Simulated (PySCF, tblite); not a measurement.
Isomers of C5H8NO (doublet state), one GFN2-xTB conformer each. Single-point energies are computed at B3LYP/pcH-1 (PySCF, gas phase, no added dispersion term), electronic only. GFN2-xTB treats the open shell by occupation alone, and not every SCF solution was tested for stability.

Problem. Rank them by B3LYP/pcH-1 energy, lowest first (kcal/mol).
A. `[H]/[N:1]=[CH:2]\[C@@H:3]1[CH2:4][CH:5][CH2:6][O:7]1` (doublet state) with N1–C2–C3–C4 127°, C2–C3–C4–C5 -102°, C3–C4–C5–C6 -8°, C4–C5–C6–O7 -6°, C5–C6–O7–C3 19°
B. `[NH2:1][C:2]1[CH2:3][CH2:4][C:5](=[O:6])[CH2:7]1` (doublet state) with H–N1–C2–C3 45° and 174°, N1–C2–C3–C4 122°, C2–C3–C4–C5 21°, C3–C4–C5–O6 167°, C4–C5–C7–C2 1°
C. `[CH2:1][N:2]([CH:3]=[O:4])[CH2:5][CH:6]=[CH2:7]` (doublet state) with H–C1–N2–C3 179° and 0°, C1–N2–C3–O4 180°, C1–N2–C5–C6 65°, N2–C5–C6–C7 -132°
D. `[CH3:1][CH:2][C@H:3]([C:4]#[N:5])[O:6][CH3:7]` (doublet state) with C1–C2–C3–C4 -85°, C2–C3–O6–C7 178°
E. `[CH3:1][C:2](=[O:3])[NH:4][C@H:5]1[CH:6][CH2:7]1` (doublet state) with C1–C2–N4–C5 -179°, C2–N4–C5–C6 153°

Solution. B (0.0), C (12.0), E (25.8), A (27.3), D (28.1).

As drawn, the lowest has an N–H bond, which the highest lacks. Neighbours under 5.0 kcal/mol apart (CC(=O)N[C@H]1[CH]C1 and [H]/N=C\[C@@H]1C[CH]CO1; [H]/N=C\[C@@H]1C[CH]CO1 and C[CH][C@H](C#N)OC) can change places with a better method, another conformer or zero-point energy. GFN2-xTB itself gives, in the same order: 0.0, 13.2, 24.1, 24.8, 36.7. Both levels put the same isomer lowest; measured from each level's own lowest isomer, the values differ by up to 8.6 kcal/mol (C[CH][C@H](C#N)OC: 36.7 against 28.1).

Problem. What happens when harmonic zero-point energies from GFN2-xTB frequencies are added?

Solution. 
```tsv
SMILES	ZPE (kcal/mol)	electronic (kcal/mol)	with ZPE (kcal/mol)
N[C]1CCC(=O)C1	76.1	0.0	0.0
[CH2]N(C=O)CC=C	74.0	12.0	9.8
CC(=O)N[C@H]1[CH]C1	74.4	25.8	24.2
[H]/N=C\[C@@H]1C[CH]CO1	74.7	27.3	25.9
C[CH][C@H](C#N)OC	73.3	28.1	25.3
```

The zero-point energies span 2.8 kcal/mol. The lowest isomer stays, but the order above it changes.

Wall times with 15 atoms in the input, where recorded: PySCF (5 runs), 46 s to 1.8 min each. They ran on one thread of various AMD EPYC and Arm Neoverse processors (where recorded). The times give a sense of scale. Some hosts were shared, so the times are rough.
